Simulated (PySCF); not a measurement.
Compound: C5H13PSe.
SMILES: `CC[C@@H](C)[P@@H](C)=[Se]`

Torsions of this conformer, `[CH3:1][CH2:2][C@@H:3]([CH3:4])[P@@H:5]([CH3:6])=[Se:7]`: C1–C2–C3–C4 178°, C2–C3–P5–C6 179°.

The closed-shell ground state was solved at several levels (PySCF, density fitting, gas phase). The structure is a single PBE0-D3(BJ)/def2-SVP conformer in the gas phase; no vibrational or solvent corrections. The calculation is non-relativistic and has no spin–orbit coupling, an omission that weighs most on selenium.

```json
{"level": "PBE0/pcSseg-1", "basis functions": "215", "HOMO (eV)": "-6.00", "LUMO (eV)": "0.47", "gap (eV)": "6.47", "dipole (D)": "4.56"}
{"level": "wB97X-D/pcSseg-1", "basis functions": "215", "HOMO (eV)": "-7.74", "LUMO (eV)": "2.22", "gap (eV)": "9.96", "dipole (D)": "4.69"}
```

(1) What might B3LYP/def2-SVPD (269 basis functions) give for the same quantities?

(2) Over all these levels, which gives the widest orbital gap and which the narrowest?

(3) How far do the dipole and the HOMO energy spread over the levels?

Results:

(1) HOMO -5.80 eV, LUMO -0.12 eV, gap 5.68 eV, dipole 4.71 D.

(2) wB97X-D/pcSseg-1 (range-separated hybrid) has the widest, 9.96 eV, and B3LYP/def2-SVPD (global hybrid, 20 % exact exchange) the narrowest, 5.68 eV. Functional and basis both differ between the two, so the spread mixes both effects.

(3) The dipole runs from 4.56 to 4.71 D (mean 4.65 D) and the HOMO from -7.74 to -5.80 eV.

Wall-clock times with 20 atoms in the input: PBE0/pcSseg-1 NMR shielding, 59 s; wB97X-D/pcSseg-1 NMR shielding, 61 s; TDDFT B3LYP/def2-SVPD, 7.4 min. They ran on one thread of Arm Neoverse V2. The times give a sense of scale, and aren't a controlled comparison. The hosts were shared with other jobs, which can slow a run.
